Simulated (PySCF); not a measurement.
(3R)-1-fluoro-3-methylcyclobutene (C5H7F), SMILES C[C@H]1C=C(F)C1. Atoms are numbered in the order given.

```xyz
13

C     -2.2262     0.1384     0.1985
C     -0.8273    -0.1409     0.7235
C      0.0538    -1.0717    -0.1066
C      0.9427    -0.0892    -0.3098
F      2.0998    -0.0221    -0.9576
C      0.2441     0.9830     0.4633
H     -2.7198     0.9359     0.7778
H     -2.8584    -0.7620     0.2616
H     -2.1911     0.4502    -0.8585
H     -0.8647    -0.4209     1.7930
H     -0.0291    -2.1191    -0.4030
H      0.7692     1.3565     1.3589
H     -0.1268     1.8402    -0.1244
```

Geometry optimised at r2SCAN-D4/def2-SVP.

The numbers are results of ωB97X/def2-TZVP in PySCF, not measurements.

ESP charges are fitted to the potential on shells at 1.4 to 2.0 van der Waals radii. Atomic charges (e):

| atom | meta-Löwdin | IAO | ESP fit |
|---|---|---|---|
| C1 | -0.33 | -0.41 | -0.61 |
| C2 | -0.03 | -0.07 | 0.52 |
| C3 | -0.21 | -0.24 | -0.63 |
| C4 | 0.29 | 0.30 | 0.44 |
| F5 | -0.26 | -0.26 | -0.20 |
| C6 | -0.23 | -0.28 | -0.52 |
| H7 | 0.11 | 0.14 | 0.13 |
| H8 | 0.11 | 0.14 | 0.16 |
| H9 | 0.11 | 0.13 | 0.16 |
| H10 | 0.10 | 0.12 | -0.02 |
| H11 | 0.12 | 0.15 | 0.25 |
| H12 | 0.11 | 0.14 | 0.15 |
| H13 | 0.11 | 0.14 | 0.17 |

Q: Give the Mayer and Wiberg (Löwdin basis) orders of the bonds. (The exact figures need the calculation; the answer reports its results.)

A: 
```csv
bond,Mayer,Wiberg
C1–C2,0.93,1.25
C2–C3,0.98,1.11
C3–C4,1.80,1.91
C4–F5,1.06,1.78
C2–C6,0.98,1.05
C4–C6,1.08,1.18
C1–H7,0.98,0.90
C1–H8,0.98,0.90
C1–H9,0.97,0.90
C2–H10,0.96,0.81
C3–H11,0.95,0.87
C6–H12,0.94,0.86
C6–H13,0.95,0.86
```
